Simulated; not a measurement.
Values are calculated unless marked as measured or tabulated.
Neutral protactinium inside a hard spherical wall (all orbitals vanish at R), configuration held at [Rn] 5f2 6d1 7s2 and not refilled when levels cross. Code: a radial shooting solver on a logarithmic mesh with Libxc functionals. Model: scalar-relativistic Kohn-Sham, LDA (Slater exchange, Perdew-Wang correlation), spin-unpolarised, spherical densities, finite nucleus; Fermi nuclear charge, rms radius 5.6995 fm. Eigenvalues in eV, with the zero of energy where the potential of the charges vanishes at infinity; a dash marks a level that is unbound or too diffuse for the functional's potential to be trusted. A positive occupied level is held by the wall or, in an anion where self-interaction has pushed it up, behind a barrier. The pressure on the wall is -dE/dV.

R (bohr)  E (hartree)  kinetic (hartree)    e(6p)   e(7s)   e(5f)   e(6d)  e(7p, empty)  e(7d, empty)  pressure (GPa)
free      -27176.9982          31769.393  -22.539  -4.313  -2.511  -2.507        -1.240             -               0
15        -27176.9981          31769.393  -22.536  -4.312  -2.509  -2.505        -1.225         1.127        0.000174
10        -27176.9955          31769.418  -22.378  -4.184  -2.350  -2.364        -0.855         3.099          0.0630
6         -27176.8555          31770.167  -19.978  -1.301   0.146   0.066         4.366        14.717            9.39
4         -27175.6692          31775.273  -12.945  13.972   8.142   9.537        27.248        49.773             251
3         -27171.3568          31792.307    2.236  54.569  24.083  31.787        79.530        116.85            2370
2.5       -27163.6405          31819.996   24.046  112.39  43.118  63.242        148.49        198.78            9200
2         -27140.7407          31897.015   81.411  250.12  83.475  140.65        305.54        375.55           46200
1.5       -27054.6121          32163.940   274.52  644.08  192.23  370.76        736.69        834.84          347000

Time and hardware: 9 timed runs behind this needed 0.19 to 0.24 s of wall time each (median 0.21 s), on one thread (processor not recorded).
